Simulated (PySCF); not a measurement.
Run record: geometry optimisation, `CC#C[SiH2]P`.

Computed with PBE0-D3(BJ)/def2-SVP geometry optimisation, gas phase (PySCF 2.14.0). Start geometry: GFN2-xTB. A driver script takes a list of jobs; this job's settings line and coordinates (Å) are shown.

Command:
```bash
OMP_NUM_THREADS=1 python probes_run.py task.json out
```

Input:
```
{"job": {"xc": "PBE0", "basis": "def2-SVP", "d3": "d3bj", "grid": 1, "shake": 0.01, "kind": "geom"}, "charge": 0, "multiplicity": 1}
C      2.638400     0.283280    -0.334590
C      1.276640    -0.006130     0.113340
C      0.152860    -0.271210     0.499300
Si    -1.539550    -0.610580     0.992120
P     -3.018940     0.223090    -0.518430
H      2.566490     0.912290    -1.250890
H      3.162260     0.868530     0.427120
H      3.179890    -0.605040    -0.553270
H     -1.787490    -2.057580     1.062380
H     -1.854800     0.030620     2.292270
H     -2.348170    -0.256830    -1.602630
H     -2.387890     1.461300    -0.591640
```

Output:
```
step   0  E = -748.64634026  max force = 0.029548
step   1  E = -748.65083178  max force = 0.007857
step   2  E = -748.65113652  max force = 0.001354
step   3  E = -748.65116200  max force = 0.000355
step   4  E = -748.65116686  max force = 0.000286
optimisation converged
```

Energies in Eh; «max force» is the largest Cartesian gradient component in Eh/bohr.

Problem. How much energy does the optimisation release, in eV?

Solution. E(step 0) − E(last step) = 0.004827 Eh, which is 0.131 eV.

Problem. Give the first gradient maximum in eV/Å.

Solution. With 1 Eh/bohr = 51.422 eV/Å, 1.519 eV/Å.

Main results: final energy -748.65117 Eh after 4 steps; dipole 2.54 D.

Problem. Give the final coordinates.

Solution. 0.056 Å rms from the input after alignment:
```
atom  x, y, z in Å
C1     2.5087    0.3924   -0.2837
C2     1.1478    0.0816    0.1101
C3     0.0041   -0.1797    0.4442
Si4   -1.7216   -0.5512    0.9037
P5    -3.2296    0.2411   -0.5902
H6     2.5242    1.0247   -1.1853
H7     3.0366    0.9323    0.5180
H8     3.0749   -0.5257   -0.5034
H9    -1.9152   -2.0289    0.9954
H10   -2.0381    0.0607    2.2284
H11   -2.5043   -0.2605   -1.7136
H12   -2.6126    1.5284   -0.6536
```

Problem. How long does this job take on Arm Neoverse V2, one thread, shared host with 96 logical CPUs at a one-minute load of 67? And the peak memory of the process?

Solution. About 20 s, with 0.46 GiB resident at the peak, the Python interpreter and its libraries included.
Labels such as C1 count atoms from 1, the log's own numbers from 0.
